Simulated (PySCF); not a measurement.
## NMR parameters of InMe2(nacnacMe)

InMe2(nacnacMe), C9H19InN2, point group C1.

Geometry:
| atom | x (Å) | y (Å) | z (Å) |
| --- | --- | --- | --- |
| In1 | 1.190 | -0.001 | 1.001 |
| C2 | 0.669 | 0.144 | 3.104 |
| H3 | -0.420 | 0.261 | 3.206 |
| H4 | 1.159 | 1.007 | 3.579 |
| H5 | 0.975 | -0.761 | 3.650 |
| C6 | 3.165 | -0.154 | 0.112 |
| H7 | 3.069 | -0.315 | -0.972 |
| H8 | 3.737 | -0.989 | 0.541 |
| H9 | 3.741 | 0.770 | 0.276 |
| N10 | 0.066 | 1.539 | -0.097 |
| C11 | 0.491 | 2.902 | 0.120 |
| C12 | -0.941 | 1.282 | -0.915 |
| C13 | -1.620 | 2.440 | -1.602 |
| C14 | -1.452 | 0.002 | -1.214 |
| C15 | -1.072 | -1.279 | -0.763 |
| C16 | -1.869 | -2.435 | -1.314 |
| N17 | -0.093 | -1.538 | 0.088 |
| C18 | 0.193 | -2.901 | 0.467 |
| H19 | 0.870 | 3.383 | -0.800 |
| H20 | 1.311 | 2.923 | 0.854 |
| H21 | -0.313 | 3.545 | 0.521 |
| H22 | -2.041 | 3.142 | -0.865 |
| H23 | -0.901 | 3.012 | -2.210 |
| H24 | -2.431 | 2.098 | -2.255 |
| H25 | -2.286 | 0.004 | -1.915 |
| H26 | -2.646 | -2.093 | -2.007 |
| H27 | -2.354 | -3.001 | -0.502 |
| H28 | -1.216 | -3.145 | -1.847 |
| H29 | 0.490 | -3.532 | -0.391 |
| H30 | -0.663 | -3.399 | 0.959 |
| H31 | 1.028 | -2.921 | 1.183 |

GIAO calculations in PySCF on the PBE0-D3(BJ)/def2-SVP structure: isolated species, scalar relativity only through the core potential, equivalent atoms averaged; basis pcSseg-1 (def2-TZVP on In).

Task: Give the isotropic shieldings (ppm) with KT2, PBE0.

Result: 
```json
{"atoms": "N10/N17", "environment": "nitrogen bonded to 2 C, In", "KT2": "82.0", "PBE0": "81.1"}
{"atoms": "C12/C15", "environment": "carbon bonded to 2 C, N", "KT2": "24.5", "PBE0": "11.2"}
{"atoms": "C14", "environment": "carbon bonded to 2 C, H", "KT2": "89.5", "PBE0": "87.0"}
{"atoms": "C11/C18", "environment": "carbon bonded to N, 3 H", "KT2": "144.1", "PBE0": "146.3"}
{"atoms": "C13/C16", "environment": "carbon bonded to C, 3 H", "KT2": "160.6", "PBE0": "160.5"}
{"atoms": "C2/C6", "environment": "carbon bonded to In, 3 H", "KT2": "195.0", "PBE0": "198.5"}
{"atoms": "H25", "environment": "hydrogen on a carbon bonded to 2 C", "KT2": "26.74", "PBE0": "26.74"}
{"atoms": "H19/H20/H21/H29/H30/H31", "environment": "hydrogen on a carbon bonded to N", "KT2": "28.27", "PBE0": "28.48"}
{"atoms": "H22/H23/H24/H26/H27/H28", "environment": "hydrogen on a carbon bonded to C", "KT2": "29.36", "PBE0": "29.44"}
{"atoms": "H3/H4/H5/H7/H8/H9", "environment": "hydrogen on a carbon bonded to In", "KT2": "31.47", "PBE0": "31.66"}
{"atoms": "HOMO–LUMO gap (eV)", "environment": "–", "KT2": "2.91", "PBE0": "4.65"}
```

Task: And the chemical shifts, against references computed in the same way?

Result: 
```json
{"atoms": "N10/N17", "nucleus, reference": "15N, NH3", "KT2": "182.3", "PBE0": "184.5"}
{"atoms": "C12/C15", "nucleus, reference": "13C, TMS", "KT2": "158.7", "PBE0": "173.2"}
{"atoms": "C14", "nucleus, reference": "13C, TMS", "KT2": "93.7", "PBE0": "97.5"}
{"atoms": "C11/C18", "nucleus, reference": "13C, TMS", "KT2": "39.1", "PBE0": "38.2"}
{"atoms": "C13/C16", "nucleus, reference": "13C, TMS", "KT2": "22.6", "PBE0": "23.9"}
{"atoms": "C2/C6", "nucleus, reference": "13C, TMS", "KT2": "-11.8", "PBE0": "-14.1"}
{"atoms": "H25", "nucleus, reference": "1H, TMS", "KT2": "4.44", "PBE0": "4.53"}
{"atoms": "H19/H20/H21/H29/H30/H31", "nucleus, reference": "1H, TMS", "KT2": "2.91", "PBE0": "2.79"}
{"atoms": "H22/H23/H24/H26/H27/H28", "nucleus, reference": "1H, TMS", "KT2": "1.82", "PBE0": "1.83"}
{"atoms": "H3/H4/H5/H7/H8/H9", "nucleus, reference": "1H, TMS", "KT2": "-0.29", "PBE0": "-0.39"}
```

Task: Which part of the shielding of N10/N17 depends on the functional?

Result: Diamagnetic: KT2 341, PBE0 341 ppm; paramagnetic: KT2 -259, PBE0 -260 ppm. The diamagnetic part, set mainly by inner electrons, hardly moves; the paramagnetic part goes with low-lying magnetically allowed excitations and carries the spread.

In is described by an effective core potential, so it has no shielding of its own here; spin–orbit effects on the atoms bonded to it, which can be large, are absent, and the values of these neighbours are rough. Experimental scales use liquid or dissolved standards, which lie at an offset from isolated NH3 (liquid NH3: subtract about 20 ppm). Unscaled 15N shifts of sp2 nitrogen often come out too high even then, by a few to some tens of ppm.

Wall times with 31 atoms in the input: PBE0/pcSseg-1 In:def2-TZVP NMR shielding, 2.2 min; KT2/pcSseg-1 In:def2-TZVP NMR shielding, 2.5 min. They ran on 2 threads of Intel Xeon Platinum 8259CL. This isn't a like-for-like benchmark. The hosts were shared, so the times are rough.
